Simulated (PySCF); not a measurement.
**Structure from NMR data**

Molecular formula: C5H7NO2Si. Simulated spectra:

1H NMR (400 MHz, computed): δ 7.37 (d, 1H), 7.00 (d, 1H), 5.64 (t, 1H), 5.01 (m, 2H), 4.46 (s, 2H).

13C{1H} NMR (computed): δ 186.2 (C), 162.7 (C), 148.1 (CH2), 117.8 (CH), 66.8 (CH2).

PySCF 2.14 calculation with NMR shieldings at PBE0/pcSseg-1/GIAO and structure optimised with GFN2-xTB; averaged over atoms made equivalent by symmetry, fast rotation or ring inversion, non-relativistic Hamiltonian, no solvent, one computed conformer.

Scale: TMS for 1H (31.72 ppm) and 13C (186.93 ppm) (reference shieldings calculated alike).

Choose the structure that fits.
A. C=C(C#N)C[SiH2]C(=O)O
B. C=NC1=CCOC(=O)[SiH2]1
C. N#C[C@@H]1CO[SiH2]CC1=O
D. O[Si@H]1OCc2cccn21
E. C=C[C@@H](C=O)O[SiH2]C#N

Results:

B. 

1. The formula gives 4 degrees of unsaturation (1 ring in the answer).
2. 5 carbon signals for 5 carbons: no two carbons are equivalent.
3. Carbon types of the structure: 2 × C, 1 × CH, 2 × CH2, leaving 2 H on heteroatoms.
4. δC 186.2: carbonyl carbon.
5. δC 162.7: fully substituted alkene carbon; as expected for a trigonal carbon in a double bond.
6. δC 148.1: C=N carbon.
7. δC 117.8: alkene CH; an sp2 carbon of a C=C bond.
8. δC 66.8: allylic sp3 CH2 bonded to O; pulled downfield by the heteroatom.

The others: C=C[C@@H](C=O)O[SiH2]C#N would give 7 signals for carbon-bound and other non-exchanging H, not 5; N#C[C@@H]1CO[SiH2]CC1=O would give 7 signals for carbon-bound and other non-exchanging H, not 5; O[Si@H]1OCc2cccn21 would give 6 signals for carbon-bound and other non-exchanging H, not 5; C=C(C#N)C[SiH2]C(=O)O would give 4 signals for carbon-bound and other non-exchanging H, not 5.

Shifts are as computed. Against solution values, carbons near 30 ppm lie about +3 ppm off and those near 130 ppm about +5 ppm. Of 1309 compounds with measured shifts, 239 miss one by over three times the rms of a fit or turn the order of signals round; such compounds aren't used in these exercises. No couplings were computed; multiplicities are counted from neighbouring protons, with m where these are inequivalent, close in shift, in a saturated or five-membered ring or joined by F or P, and br s for small geminal =CH2 splittings.

Time and hardware: 5 timed runs behind this (PBE0/pcSseg-1 NMR shielding; inputs of 16 atoms) took 24 s to 2 min of wall time each (median 33 s), on one thread of various Arm Neoverse and Intel Xeon processors. The hosts were shared, so the times are rough.
